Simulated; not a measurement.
Final energies of [SiHCl]+ in kcal/mol relative to the state "doublet", each level at its own relaxed geometry (unnamed code in def2-TZVP; correlated levels with the program's default frozen cores; the program runs unrestricted). A star marks a level that ends at another structure (bonds, symmetry or shape) than CCSD(T). These are local relaxations, not a global search.

The multiplicity alone is fixed; the levels may sit in different spatial states of the open shells.

CCSD(T) started from a stationary point reached with PBE0/def2-TZVP, and so inherits that basin.

The structure taken as zero, at frozen-core CCSD(T)/def2-TZVP:

```xyz
3

Si     0.1147    -0.0178     0.6045
H      1.3735    -0.3412    -0.1455
Cl    -1.4883     0.3590    -0.4589
```
Charge +1, spin multiplicity 2.

| state | ends at CCSD(T) as | PBE | r2SCAN | B3LYP (VWN5) | PBE0 | CCSD(T) |
|---|---|---|---|---|---|---|
| quartet | bonds of the start, bent, 107° (Cs) | 98.3* | 96.3 | 98.0 | 96.7 | ___ |
| doublet | bonds of the start, bent, 117° (Cs) | 0.0 | 0.0 | 0.0 | 0.0 | 0.0 |

Question: Estimate the withheld CCSD(T) energies.

Answer: 
- quartet, CCSD(T): 96.2

* quartet, PBE: same bonds, bent, 87° (Cs); against CCSD(T): Cl–Si 2.17 against 2.36 Å; H–Si 1.57 against 1.50 Å; sorted bond angles differing by up to 20°, perhaps another electronic state.
